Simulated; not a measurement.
The numbers below are computed, except where a source is named.
Task: Rn LI, configuration [Kr] (the NIST ground configuration). Level of theory: scalar-relativistic Kohn-Sham, SCAN, spin-polarised, spherical densities, finite nucleus; meta-GGA in the generalised Kohn-Sham scheme; Fermi nuclear charge, rms radius 5.6915 fm (a radial shooting solver on a logarithmic mesh with Libxc functionals). Some entries of the table are withheld. Estimate them.

orbital  occ.  eigenvalue (eV)  <r^2> (bohr^2)  <1/r> (bohr^-1)
1s          2        -101296.8       0.0003153              (1)
2s          2        -20627.36        0.004740            25.75
2p          6        -17892.99        0.004108            22.20
3s          2        -6952.879         0.02958              (2)
3p          6        -6169.971         0.03075            8.668
3d         10        -5443.006         0.02523            8.090
4s          2        -3269.272          0.1172            4.658
4p          6        -2977.844          0.1269            4.276

Result: 
(1) 1s <1/r> (bohr^-1): 109.2
(2) 3s <1/r> (bohr^-1): 9.679

Timing: the run behind this took 0.17 s of wall time on one thread (processor not recorded).
